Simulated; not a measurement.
The numbers below are computed, except where a source is named.
The dubnium ion Db2.5+, 102.5 electrons, occupied as [Rn] 5f14 6d1.5 7p1 (fractional occupations, a model configuration).

Level of theory: Dirac Kohn-Sham, PBE, spin-unpolarised, spherical densities, finite nucleus; open shells are shared between the two j in proportion to 2j + 1; Fermi nuclear charge, rms radius 5.96 fm (estimated from 0.836 A^(1/3) + 0.57 fm) (a radial shooting solver on a logarithmic mesh with Libxc functionals).

Energy parts (Ry):
| part | energy |
|---|---|
| total | -79435.2523 |
| kinetic | 106241.0669 |
| electron-nucleus | -213209.2633 |
| Hartree | 28765.7891 |
| exchange-correlation | -1232.8450 |

Orbitals (lengths in bohr, moments of r in powers of bohr; r(max) is where P^2 peaks):
orbital      occ.  eigenvalue (Ry)   <1/r>      <r^2>       <r^4>    r(max)  small-component weight
1s1/2           2        -11840.64   159.1  0.0001759   9.346e-08  0.006218                1.75e-01
2s1/2           2        -2334.359   41.68   0.002528  0.00001173   0.03911                4.24e-02
2p1/2           2        -2266.704   41.91   0.001673   6.344e-06   0.02654                4.28e-02
2p3/2           4        -1710.211   26.61   0.002825  0.00001576   0.03734                3.38e-02
3s1/2           2        -614.6161   14.85    0.01652   0.0004183    0.1116                1.48e-02
3p1/2           2        -582.3832   14.82    0.01457   0.0003433    0.1021                1.49e-02
3p3/2           4        -449.8383   10.75    0.02056   0.0006625    0.1232                1.22e-02
3d3/2           4        -399.3026   10.65    0.01516   0.0004048   0.09369                1.21e-02
3d5/2           6        -374.9071   9.961    0.01671   0.0004822   0.09903                1.15e-02
4s1/2           2        -169.7913   6.357    0.07477    0.007998    0.2470                5.65e-03
4p1/2           2        -154.4299   6.262    0.07317    0.007837    0.2417                5.57e-03
4p3/2           4        -117.6723   4.873    0.09801     0.01391    0.2809                4.54e-03
4d3/2           4        -93.59187   4.703    0.09431     0.01356    0.2671                4.32e-03
4d5/2           6        -87.27782   4.459     0.1016     0.01568    0.2777                4.09e-03
4f5/2           6        -55.56500   4.233    0.08959     0.01373    0.2295                3.74e-03
4f7/2           8        -53.76194   4.142    0.09290     0.01470    0.2340                3.65e-03
5s1/2           2        -42.03986   2.910     0.2983      0.1240    0.4977                2.04e-03
5p1/2           2        -35.46618   2.802     0.3140      0.1396    0.5051                1.93e-03
5p3/2           4        -25.53558   2.263     0.4205      0.2509    0.5815                1.53e-03
5d3/2           4        -15.93960   2.048     0.4943      0.3637    0.6089                1.29e-03
5d5/2           6        -14.49271   1.947     0.5361      0.4288    0.6319                1.21e-03
6s1/2           2         -7.93893   1.230      1.379       2.709     1.025                5.24e-04
6p1/2           2         -5.84237   1.112      1.653       4.005     1.095                4.36e-04
6p3/2           4         -4.14665  0.8843      2.404       8.545     1.304                2.98e-04
5f5/2           6         -3.66195   1.488     0.9305       1.622    0.7158                7.49e-04
5f7/2           8         -3.41600   1.446     0.9868       1.846    0.7308                7.13e-04
6d3/2         0.6         -1.89891  0.6325      4.610       34.44     1.666                1.51e-04
6d5/2         0.9         -1.77644  0.5961      5.129       42.51     1.758                1.35e-04
7p1/2    0.333333         -1.44574  0.4073      10.71       164.8     2.795                6.90e-05
7p3/2    0.666667         -1.20959  0.3466      14.50       297.0     3.311                5.33e-05

The highest occupied level is 7p3/2 at -16.457 eV. Summed over all electrons, <r^2> = 61.16 bohr^2, which gives a Langevin (diamagnetic) susceptibility term of -48.4 x 10^-6 cm^3/mol.

Run time: the run behind this took 0.3 s of wall time on one thread (processor not recorded).
